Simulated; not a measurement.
A set of 12 reactions (group exchange), with CCSD(T)/CBS values in kJ/mol:

```csv
reaction,ΔE
`C=CB(N)CF` + `F[SiH3]` → `C=CB(N)[SiH2]F` + `CF`,14.0
`CCC#CCCCCC` + CH₄ → `CCC#CCC` + `CCCC`,11.5
`[NH2][GaH][OH]` + `C=NCS` → `C=N[CH2][GaH][OH]` + `NS`,109.6
`C/N=C/N[SiH3]` + `CS[SiH2]O` → `O[SiH2]SC[SiH3]` + `C/N=C\N`,74.3
`[NH2][GeH2][CH2]O` + `C[SiH3]` → `[NH2][GeH2][CH2][SiH3]` + CH₃OH,-10.5
`BrB1C[SiH2]O1` + SiH₄ → `[SiH3]B1C[SiH2]O1` + HBr,105.3
`CCC#CCCCCC` + `[SnH4]` → `CC[CH2][SnH3]` + `CCC#CCC`,-18.1
`[NH2][GeH]([F])[SiH3]` + CH₄ → `[CH3][GeH]([F])[SiH3]` + NH₃,30.2
`[CH3][AlH][NH][AlH2]` + `C=C(C)Cl` → `C=[C](Cl)[AlH][CH3]` + `C[NH][AlH2]`,146.9
`C[CH](N)[GaH2]` + `[OH][GaH2]` → `[OH][GaH][GaH2]` + `CCN`,-69.7
`[GeH3][SeH]` + `C[O][GaH2]` → `C[O][GaH][SeH]` + GeH₄,-55.8
`N[SiH](S)Cl` + `CCl` → `N[SiH](S)CCl` + HCl,105.8
```

Gas-phase electronic energies from the program, PBE0-D4/def2-TZVP geometries. CCSD(T)/CBS adds triple-zeta CCSD(T) − MP2 to the extrapolated MP2 energy (def2 sets, frozen cores). This one scheme is used for every species. Double bonds are as drawn, so ΔE can hold a change between cis and trans. DFT in def2-TZVPP. B3LYP here is the variant with VWN-RPA as its local correlation; programs differ in this. def2 core potentials past Kr. For Br, Ga, Ge, Se, Sn outer-core shells are correlated without core-valence functions, which leaves a few kJ/mol of doubt a bond. Scalar relativity is left out up to krypton. Each species was taken in one conformer, which may not be the lowest. Close contacts that the SMILES don't draw, and that count in the energies: Ga···N 2.54 Å in `C[CH](N)[GaH2]`.

Q: Give the mean, mean absolute and largest difference (level minus CCSD(T)/CBS, kJ/mol) for: PBE-D4, r2SCAN-D4, PBE0-D4, B3LYP-D4, ωB97X-V, ωB97M-V, PBE, B3LYP, CCSD/def2-TZVPP, MP2/def2-QZVPP, SCS-MP2/def2-QZVPP, HF/CBS(def2), MP2/CBS(def2), CCSD/CBS(def2). (Estimate.)

A: The calculation gave: 
```tsv
level	mean	mean absolute	largest
PBE-D4	-2.9	6.3	-17.1
r2SCAN-D4	1.4	2.9	-6.9
PBE0-D4	-1.9	4.6	-11.1
B3LYP-D4	-0.6	4.0	-10.4
ωB97X-V	0.7	3.6	9.9
ωB97M-V	1.2	3.3	8.5
PBE	-2.7	6.4	-16.0
B3LYP	-0.1	6.1	-12.3
CCSD/def2-TZVPP	0.4	2.3	-6.8
MP2/def2-QZVPP	3.0	3.7	10.2
SCS-MP2/def2-QZVPP	2.5	3.3	7.4
HF/CBS(def2)	3.2	11.4	-28.5
MP2/CBS(def2)	2.7	3.8	10.4
CCSD/CBS(def2)	0.0	1.5	-5.5
```

The largest T1 diagnostic in the set is 0.015, for `C[O][GaH2]` (customary mark 0.02).

CCSD(T)/CBS is a level of theory with its own doubt, and the functionals carry their triple-zeta basis error, so these figures describe this set and don't rank the functionals.

Wall times of runs on species here (2 to 25 atoms): PBE-D4/def2-TZVPP single point (45 runs), 0.25 to 12 s each on 2 to 4 threads, plus one NVIDIA H100 GPU for 2 of the runs; r2SCAN-D4/def2-TZVPP single point (45 runs), 0.6 to 12 s each on 2 to 4 threads, plus one NVIDIA H100 GPU for 2 of the runs; wB97M-V/def2-TZVPP single point (45 runs), 0.8 to 21 s each on 2 to 4 threads, plus one NVIDIA H100 GPU for 2 of the runs; PBE0-D4/def2-TZVP vibrational analysis (32 runs), 1.5 s to 3.6 min each on 2 to 4 threads, plus one NVIDIA H100 GPU for 2 of the runs. They ran on various AMD EPYC, Arm Neoverse and Intel Xeon processors (where recorded). Some hosts and some GPUs were shared, and the program was a development build.
